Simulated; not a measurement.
PBE against PBE0 for LaCl2, multiplicity 2. Each level is taken at its own relaxed geometries (where no basis is named, def2-TZVP with def2 ECPs; DFT functionals carry a dispersion term only where D3 is named).

The structure compared is the lowest at PBE0 among those that both levels reach and that pass the checks made (modes over 15 cm⁻¹, clear bonding, no singlet with degenerate open orbitals and, where defined, T1 under 0.022 for singlets or 0.03 for open shells and <S²> within 0.1 of the pure value). Its geometry at PBE0:

```xyz
3

La     0.5907    -0.0387     0.6996
Cl     1.3555     0.3949    -1.7230
Cl    -1.9462    -0.3561     1.0234
```
Charge 0, spin multiplicity 2.

| quantity | PBE | PBE0 | PBE − PBE0 |
|---|---|---|---|
| mean Cl–La bond (Å) | 2.581 | 2.577 | +0.004 |
| highest mode (cm⁻¹) | 322 | 328 | -6 |
| harmonic zero-point energy (kcal/mol) | 1.01 | 1.02 | -0.01 |

The ab initio and DFT runs are unrestricted. Only some starts were tried; other isomers or loose complexes may lie lower. Modes are matched by rank, not by symmetry. 

PBE0 is itself an approximate functional, so these are differences between two approximations. Differences are taken before rounding.
Like structures have the same bonds, angles within 12° and torsions within 30°; open shells and d-metal species must also agree within 0.045 Å and 12 % in the top mode, and such a diatomic may not be both longer by over 0.015 Å and stiffer by over 3 % at one level, to screen out the grossest mismatches of electronic state.
Spin–orbit coupling is left out, which matters for heavy atoms. The multiplicity was held at 2; other spin states were not compared, and one may lie lower.
Bonds are judged by distance (1.2 times the sum of covalent radii, 1.32 for bridging hydrogen, 1.5 where pieces are held stiffly; atoms across a flat four-ring of two O, N, S or halogen bridges, and doubly bridged s-block atoms, are not joined).
